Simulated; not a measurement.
Harmonic frequencies (cm⁻¹) at PBE0-D4/def2-TZVP from the program: 189, 381, 570, 722, 867, 898, 952, 2262, 2280.

Task: Which molecule is it?
A. `N[Si](F)(Cl)Br`
B. `F[SiH2]I`
C. `N[Si](F)(Cl)Cl`
D. `F[Si](F)(F)S`

Result: B.

Wall-clock times of runs on species here: PBE0-D4/def2-TZVP vibrational analysis (4 runs), 22 s to 2.3 min each. They ran on 2 to 4 threads (processor not recorded). Development build of the program.
